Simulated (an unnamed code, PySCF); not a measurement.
C₂H₆O₂, SMILES OCCO. Atoms are numbered in the order given.

```xyz
10

O      1.3606    -0.5257    -0.0264
C      0.6227     0.6645    -0.2586
C     -0.8245     0.2405    -0.4376
O     -1.2906    -0.4492     0.6955
H      2.2317    -0.2957     0.3171
H      0.6930     1.3534     0.6054
H      0.9790     1.2031    -1.1598
H     -1.4596     1.1297    -0.5831
H     -0.9009    -0.3771    -1.3574
H     -0.6042    -1.1037     0.8957
```

Geometry optimised at B3LYP-D3(BJ)/def2-SVP. Other conformers were not sampled.

Two levels are set side by side: PBE-D3(BJ)/def2-SVP (unnamed code) and B3LYP-D3(BJ)/def2-SVP (PySCF). Each level has its own optimised geometry; the coordinates shown are those of the second. Frequencies come from the Hessian of PySCF at each geometry. Differences are taken from unrounded values.

```tsv
quantity	B3LYP-D3(BJ)	PBE-D3(BJ)	PBE-D3(BJ) minus B3LYP-D3(BJ)
mean bond length (Å)	1.190	1.197	0.008
bond O1–C2 (Å)	1.420	1.426	0.007
bond C2–C3 (Å)	1.519	1.523	0.004
bond C3–O4 (Å)	1.406	1.410	0.004
bond O1–H5 (Å)	0.964	0.972	0.008
bond C2–H6 (Å)	1.107	1.116	0.009
bond C2–H7 (Å)	1.109	1.118	0.009
bond C3–H8 (Å)	1.102	1.111	0.008
bond C3–H9 (Å)	1.111	1.121	0.010
bond O4–H10 (Å)	0.969	0.980	0.010
highest harmonic wavenumber (cm⁻¹)	3844	3740	-104
mean harmonic wavenumber (cm⁻¹)	1565	1521	-44
zero-point energy (kcal/mol)	53.69	52.18	-1.51
```

Exact exchange shortens and stiffens bonds; PBE has none. Differences between two approximate levels are no errors against the true value.
